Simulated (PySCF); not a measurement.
Compound: C5H7GeO2 (charge -1).
SMILES with atom numbers: `[O:1]=[C:2]([O-:3])[C@@H:4]1[CH:5]=[CH:6][CH2:7][GeH2:8]1` (hydrogens: H9 on C4; H10 on C5; H11 on C6; H12, H13 on C7; H14, H15 on Ge8)

The closed-shell SCF was solved with PySCF and density fitting under several settings on one GFN2-xTB geometry (grid level 2 and gas phase unless stated).

```csv
settings,basis functions,SCF cycles,E (Eh),HOMO (eV),LUMO (eV)
PBE0/pcSseg-1,195,13,-2421.3287,-1.54,4.21
LDA/pcSseg-1,195,17,-2416.0214,-0.28,3.06
"BHandHLYP/6-31G, grid level 3, fitting basis def2-universal-jkfit",104,11,-2421.5286,-2.52,5.35
B3LYP/6-31G*,144,13,-2421.9619,-0.73,4.42
```

Q: Estimate the row for these settings: PBE0/def2-SVPD, IEF-PCM chloroform.

A: 
```csv
settings,basis functions,SCF cycles,E (Eh),HOMO (eV),LUMO (eV)
"PBE0/def2-SVPD, IEF-PCM chloroform",240,13,-2421.1680,-5.25,1.03
```

Q: Over all rows, what range does the HOMO–LUMO gap span?

A: From 3.34 eV (LDA/pcSseg-1) to 7.87 eV (BHandHLYP/6-31G, grid level 3, fitting basis def2-universal-jkfit). The functional of the narrowest has no exact exchange, that of the widest 50 % exact exchange.

Cycle counts include a coarse-grid stage where the run had one. All basis functions are spherical, in the Pople sets too. The structure is a single GFN2-xTB conformer; no vibrational corrections.

Wall-clock times with 15 atoms in the input: BHandHLYP/6-31G NMR shielding, 22 s; LDA/pcSseg-1 NMR shielding, 44 s; B3LYP/6-31G* indirect spin-spin coupling, 49 s; TDDFT PBE0/def2-SVPD, 61 s; PBE0/pcSseg-1 NMR shielding, 2.2 min. They ran on one thread of Arm Neoverse V1 or Intel Xeon at 2.5 GHz. This isn't a like-for-like benchmark. The hosts were shared with other jobs, which can slow a run.
